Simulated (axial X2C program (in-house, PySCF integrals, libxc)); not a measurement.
**What spin–orbit coupling does to AtO**

All values were computed with an in-house all-electron X2C program for linear molecules (integrals from PySCF). Spin-free means the one-electron spin-free X2C Hamiltonian; two-component (2c) means X2C with spin–orbit coupling and atomic mean-field two-electron Coulomb and Gaunt terms, so the difference of the two also holds small scalar two-electron terms. Basis: At dyall-cv3z [12s14p10d5f1g], O dyall-av3z [7s6p3d2f] (cores contracted in-house); Gaussian nuclei, density fitting, unrestricted open shells. Masses: At 209.987 u, O 15.995 u.

Spin-free state: M_S = 1/2, Λ = 1 (beyond evenly filled blocks: π+α, π+β, π-α); fragments At + O.

```
level  Re (Å)  ωe (cm⁻¹)  De (eV)  μ (D)
  PBE   1.979      641.5    2.986  -3.08
```

Dipoles are positive if O is the positive end.

Question: Within this multiplet, which Ω should lie lowest by the rule for regular and inverted multiplets?

Answer: The open π shell holds three electrons, one hole, so the multiplet is inverted: Ω = Λ + 1/2 = 3/2. The PBE0 2c search agrees.

Two-component determinant lowest at the distance of the search:

Ω = 3/2 (⟨Sz⟩ = 0.52, ⟨Lz⟩ = 0.98 at PBE); fragments At + O.

```json
{"level": "PBE", "Re (Å)": "1.997", "ωe (cm⁻¹)": "613.2", "De (eV)": "2.832", "μ (D)": "-3.78"}
```

Question: From the two tables, how do the constants change at the PBE level (2c against spin-free)?

Answer: At the PBE level Re increases by 0.018 Å and ωe decreases by 28.3 cm⁻¹; De is not compared, since the atomic limits differ or miss part of their spin–orbit lowering.

Occupations by symmetry block were frozen at the best pattern of an incomplete PBE0 search. De is counted from the lowest determinant-based energies of the atoms at the same level, without counterpoise correction. Density functionals use the spin component along the axis (collinear). In 2c an atomic determinant is not the ground J level, so De misses part of the atomic spin–orbit lowering. This holds for PBE. The functionals have no current-density term, which raises determinants with orbital currents, atoms included.

Of two timed runs behind this (inputs of 2 atoms), the shorter needed 5.8 s of wall time and the longer 6 s, on 2 threads (processor not recorded).
